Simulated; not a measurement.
A series at Si: from `F[SiH2]C[SiH3]`, ligands are replaced one by one, each step taking up H₂O and setting free H₂; n counts the steps. PBE0-D4/def2-TZVP geometries. Each molecule was computed in one conformer, which needn't be the lowest.

| n | molecule | HOMO energy, ωB97M-V/def2-TZVPP (eV) |
| --- | --- | --- |
| 0 | `F[SiH2]C[SiH3]` | -11.23 |
| 1 | `O[SiH](F)C[SiH3]` | -10.97 |
| 2 | `O[SiH2]C[SiH](O)F` | ? |
| 3 | `O[SiH](O)C[SiH](O)F` | -10.78 |

**Question.** By hand: fit a straight line y = ȳ + b (n − n̄) to the 3 given rows and predict n = 2.

**Answer.** n̄ = 1.333, ȳ = -10.993; Σ(n − n̄)(y − ȳ) = 0.663, Σ(n − n̄)² = 4.667, so b = 0.142 eV a step. Prediction: -10.993 + (0.142) × (0.667) = -10.90 eV.

**Question.** By hand: compare with the computed value, -10.82 eV, and give the steps along the whole series.

**Answer.** The line misses by 0.08 eV (computed minus predicted). Steps: 0.26, 0.15, 0.04 eV.

The steps shrink at each stage, from 0.26 to 0.04 eV, so the series is curved. The highest orbital can change its character along such a series. The miss is 17.8 % of the series' range.

Wall time of a run on species here: PBE0-D4/def2-TZVP vibrational analysis, 92 s. It ran on 4 threads of AMD EPYC 7B13. Shared host; development build.
